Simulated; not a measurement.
Reactions of FH3OSi2, SMILES `F[Si]O[SiH3]`.

Computed with an electronic-structure code on PBE0-D4/def2-TZVP structures; ΔE is electronic, products minus reactants. CBS: MP2 limit from def2 TZ/QZ plus the TZ coupled-cluster correction, frozen cores. This one scheme is used for every species. Double bonds are as drawn, so ΔE can hold a change between cis and trans. For Br, Ge outer-core shells are correlated without core-valence functions, which leaves a few kJ/mol of doubt a bond. Scalar relativity is left out up to krypton. Each species was taken in one conformer, which may not be the lowest.

```tsv
reaction	CCSD(T)/CBS(def2) (eV)
`F[Si]O[SiH3]` + `O[SiH3]` → `[SiH3]O[Si]O[SiH3]` + H–F	0.26
`F[Si]O[SiH3]` + `CCCO` → `CC([SiH3])CO` + `O[Si]F`	?
`F[Si]O[SiH3]` + `O[SiH2][SiH3]` → `[SiH3]O[SiH2][SiH3]` + `O[Si]F`	?
`F[Si]O[SiH3]` + `FB1CN1` → `[SiH]O[SiH3]` + `FB1NC1F`	2.77
`F[Si]O[SiH3]` + HBr → `F[Si]Br` + `O[SiH3]`	0.34
`F[Si]O[SiH3]` + H₂ → `[SiH]O[SiH3]` + H–F	1.92
`F[Si]O[SiH3]` → `O[Si]F` + `[SiH2]`	3.45
`F[Si]O[SiH3]` + H₂O → `O[Si]O[SiH3]` + H–F	?
`F[Si]O[SiH3]` + `CF` → `F[Si]F` + `CO[SiH3]`	-0.20
`F[Si]O[SiH3]` + `[GeH3]/[CH]=C\Br` → `[SiH3]O[Si]Br` + `F/C=[CH]/[GeH3]`	0.67
```

Task: Fill in the missing values. (An estimate is asked.)

Result: The calculation gave: `F[Si]O[SiH3]` + `CCCO` → `CC([SiH3])CO` + `O[Si]F`: +1.12 eV; `F[Si]O[SiH3]` + `O[SiH2][SiH3]` → `[SiH3]O[SiH2][SiH3]` + `O[Si]F`: -0.08 eV; `F[Si]O[SiH3]` + H₂O → `O[Si]O[SiH3]` + H–F: +0.40 eV.

Largest T1 diagnostic: 0.015, for `F[Si]F`.

Wall-clock times of runs on species here (2 to 15 atoms): PBE0-D4/def2-TZVP relaxation (24 runs), 0.15 s to 3.1 min each; PBE0-D4/def2-TZVP vibrational analysis (21 runs), 0.15 s to 2.5 min each. They ran on 2 to 4 threads of various AMD EPYC, Arm Neoverse and Intel Xeon processors (where recorded). Some hosts were shared, so the times are rough. The program was a development build.
